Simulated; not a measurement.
Ionisation ladder of californium, from Cf I to Cf X. Each ion is in the ground configuration listed by NIST, and IE = E(next ion) - E(this ion). Method: scalar-relativistic Kohn-Sham, SCAN, spin-unpolarised, spherical densities, finite nucleus; meta-GGA in the generalised Kohn-Sham scheme; Fermi nuclear charge, rms radius 5.84 fm (estimated from 0.836 A^(1/3) + 0.57 fm); computed with a radial shooting solver on a logarithmic mesh with Libxc functionals.

[
 {"species": "Cf I", "configuration": "[Rn] 5f10 7s2", "IE, Delta-SCF (eV)": "6.691", "-e(HOMO) (eV)": "4.100", "HOMO": "5f", "IE, NIST (eV)": "6.282", "kind": "exp.", "error (eV)": "+0.409"},
 {"species": "Cf II", "configuration": "[Rn] 5f10 7s1", "IE, Delta-SCF (eV)": "12.067", "-e(HOMO) (eV)": "9.337", "HOMO": "7s", "IE, NIST (eV)": "12.0", "kind": "semi-emp.", "error (eV)": "+0.067"},
 {"species": "Cf III", "configuration": "[Rn] 5f10", "IE, Delta-SCF (eV)": "25.521", "-e(HOMO) (eV)": "18.349", "HOMO": "5f", "IE, NIST (eV)": "22.4", "kind": "semi-emp.", "error (eV)": "+3.121"},
 {"species": "Cf IV", "configuration": "[Rn] 5f9", "IE, Delta-SCF (eV)": "40.842", "-e(HOMO) (eV)": "32.885", "HOMO": "5f", "IE, NIST (eV)": "37.7", "kind": "semi-emp.", "error (eV)": "+3.142"},
 {"species": "Cf V", "configuration": "[Rn] 5f8", "IE, Delta-SCF (eV)": "57.519", "-e(HOMO) (eV)": "48.923", "HOMO": "5f", "IE, NIST (eV)": "52", "kind": "theory", "error (eV)": "+5.619"},
 {"species": "Cf VI", "configuration": "[Rn] 5f7", "IE, Delta-SCF (eV)": "75.364", "-e(HOMO) (eV)": "66.207", "HOMO": "5f", "IE, NIST (eV)": "75", "kind": "theory", "error (eV)": "+0.364"},
 {"species": "Cf VII", "configuration": "[Rn] 5f6", "IE, Delta-SCF (eV)": "94.259", "-e(HOMO) (eV)": "84.596", "HOMO": "5f", "IE, NIST (eV)": "91", "kind": "theory", "error (eV)": "+3.259"},
 {"species": "Cf VIII", "configuration": "[Rn] 5f5", "IE, Delta-SCF (eV)": "114.12", "-e(HOMO) (eV)": "103.99", "HOMO": "5f", "IE, NIST (eV)": "113", "kind": "theory", "error (eV)": "+1.2"},
 {"species": "Cf IX", "configuration": "[Rn] 5f4", "IE, Delta-SCF (eV)": "156.61", "-e(HOMO) (eV)": "124.31", "HOMO": "5f", "IE, NIST (eV)": "133", "kind": "theory", "error (eV)": "+23.6"},
 {"species": "Cf X", "configuration": "[Hg] 5f7 6p2", "IE, Delta-SCF (eV)": "142.11", "-e(HOMO) (eV)": "131.66", "HOMO": "5f", "IE, NIST (eV)": "152", "kind": "theory", "error (eV)": "-9.9"}
]

Reference values: NIST Atomic Spectra Database (exp. = measured, semi-emp. = semi-empirical, theory = theoretical value adopted there). Errors are taken from the NIST values before rounding. The ionisation energy per charge of the ion left behind rises most, in proportion, at Cf III ([Rn] 5f10), from 6.033 to 8.507 eV. Against the entries that are not theoretical the mean signed error is +7.3 % and the largest +13.9 %. Spin polarisation and multiplet splitting are left out, so open shells lie too high by an amount that depends on their filling. Spin-orbit splitting is averaged out at the scalar-relativistic level. Where the value falls from one ion to the next, the NIST configurations are not the lowest of this model.

Beside tabulated values, note that spin-unpolarised runs miss the spin-polarisation part of the exchange energy of open shells, and scalar-relativistic runs lack spin-orbit coupling.

Timing: 11 timed runs behind this needed 0.2 to 6.5 s of wall time each (median 0.21 s), on one thread (processor not recorded).
